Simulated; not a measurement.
Input (MP2/6-31G* with LANL2DZ past Ar): The .json file joins the Basis Set Exchange's 6-31G* for atoms up to Ar and LANL2DZ past it.

Input:
```yaml
crystal:
  periodic: [false, false, false]
  atoms:
    - {symbol: Cs, position_ang: [-0.00000000, -0.00000000, -0.69879300]}
    - {symbol: Cl, position_ang: [0.00000000, 0.00000000, 2.26080100]}
basis:
  gaussian:
    orbitals: 6-31Gs+LANL2DZ.json
magnetization: {spin_polarized: false}
correlation: {method: mp2, electrons: outside_noble_gas}
```

Output:

```
Functional definition: HF
integrals: 0.00 GiB planned
341 factors; integrals over basis functions are off by at most 4.5e-4 eV
mean field: 0.06 GiB planned
mean field evaluation 1: about -13037.5224 eV, gradient 1.7e1 eV
mean field evaluation 2: about -13037.5313 eV, gradient 1.7e1 eV
mean field evaluation 4: about -13038.4728 eV, gradient 3.2e-1 eV
mean field evaluation 8: about -13038.4743 eV, gradient 1.8e-4 eV
mean field -13038.47428940 eV, -479.1550923401 hartree, gradient 2.6e-6 eV, S^2 0.000000; 0 other end points of the search recorded, 0 dependent functions left out
9 core orbitals not correlated, not the lowest: weight in the atoms' cores, before any rotation towards them, 0.953 or more for the frozen orbitals, at most 0.039 for the correlated occupied ones
reference -13038.47428940 eV, -479.1550923401 hartree; 4, 4 occupied and 18, 18 virtual orbitals, 341 factors
second order -3.46109804 eV of doubles, -0.00000000 eV of singles
Total energy: -13041.93538744 eV, -479.2822853472 hartree
```

The geometry given is a B3LYP-D3(BJ)/def2-TZVP minimum.
